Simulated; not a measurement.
Si₄O. The state is a singlet with charge 0. Geometry relaxed at PBE0-D4/def2-SVP.

```xyz
5

O    -0.098    0.795   -1.623
Si   -0.063    0.079    1.631
Si    0.390   -2.132    0.896
Si   -0.361    1.824   -0.278
Si    0.133   -0.566   -0.626
```

The structure comes from a short search, and lower isomers may exist.

**Question.** Estimate the harmonic wavenumbers at RKS PBE0-D4/def2-SVP (unscaled). Is this a minimum?

**Answer.** 44, 131, 163, 303, 347, 410, 488, 704, 864 cm⁻¹. Yes, no mode is imaginary beyond noise. Zero-point energy 20.7 kJ/mol. It took 14 s on 4 threads of Intel Xeon 6975P-C on a shared host.
